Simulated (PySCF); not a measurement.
# Electron correlation in Ni⁺ (nickel, charge +1)

[Ar] 3d8 4s1, high-spin 4F determinant (an excited configuration). Calculation: PySCF 2.14, in aug-cc-pVDZ; the non-relativistic Hamiltonian (point nucleus). Frozen: [Ar]; 9 electrons correlated.

```tsv
level	correlation energy (mhartree)
CCSD	-230.28
(T)	-5.00
CCSD(T)	-235.28
```

Diagnostics: T1 = 0.012, D1 = 0.0285, largest double amplitude 0.028.

Cost of the coupled-cluster step: about 4 core-seconds, for 9 correlated electrons.
